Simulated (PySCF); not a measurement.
# 29Si chemical shifts

- GIAO PBE0/pcSseg-1 shieldings
- geometry from GFN2-xTB
- code: PySCF
- averaged over atoms made equivalent by symmetry, fast rotation or ring inversion, one conformer, no relativistic terms, gas phase

Shieldings were converted by a linear fit to measured shifts: 29Si (scatter 8.9 ppm rms, 25.8 ppm with the 6 outliers that the fit left out vs TMS, solution or neat liquid). A few per cent of atoms miss by over 2 rms, more outside the fitted compound classes.

(1) Give the 29Si shifts of `[SiH3]CO[SiH2]S`, `C/C=C1\[SiH2]C[C@H]1F`, `COC1=COC[SiH2]1`, `C[Si@H](O)S[SiH3]`.

(2) Order these by 29Si shift, lowest first.
A. C=C(C[SiH3])C(=O)O
B. O=C[C@@H]1C[C@@H]1O[SiH3]
C. COC[SiH2]C=C=O
D. FCC1=C(C[SiH3])C1

## Answers

(1) 
```json
{"compound": "[SiH3:1][CH2:2][O:3][SiH2:4][SH:5]", "environment": "Si4: silicon bonded to O, S, 2 H", "δ (ppm)": "-17.0"}
{"compound": "[SiH3:1][CH2:2][O:3][SiH2:4][SH:5]", "environment": "Si1: silicon bonded to C, 3 H", "δ (ppm)": "-70.2"}
{"compound": "C/C=C1\\[SiH2]C[C@H]1F", "environment": "silicon bonded to 2 C, 2 H, in a 4-membered ring", "δ (ppm)": "-58.3"}
{"compound": "COC1=COC[SiH2]1", "environment": "silicon bonded to 2 C, 2 H, in a 5-membered ring", "δ (ppm)": "-46.2"}
{"compound": "[CH3:1][Si@H:2]([OH:3])[S:4][SiH3:5]", "environment": "Si2: silicon bonded to C, O, S, H", "δ (ppm)": "-3.6"}
{"compound": "[CH3:1][Si@H:2]([OH:3])[S:4][SiH3:5]", "environment": "Si5: silicon bonded to S, 3 H", "δ (ppm)": "-60.6"}
```

(2) D (-69.7 ppm, silicon bonded to C, 3 H), A (-57.5 ppm, silicon bonded to C, 3 H), C (-45.1 ppm, silicon bonded to 2 C, 2 H), B (-36.3 ppm, silicon bonded to O, 3 H).

Time and hardware: 8 timed runs behind this (PBE0/pcSseg-1 NMR shielding; inputs of 13 to 16 atoms) took 28 to 57 s of wall time each (median 40 s), on one thread of Arm Neoverse N1. The hosts were shared, so the times are rough.
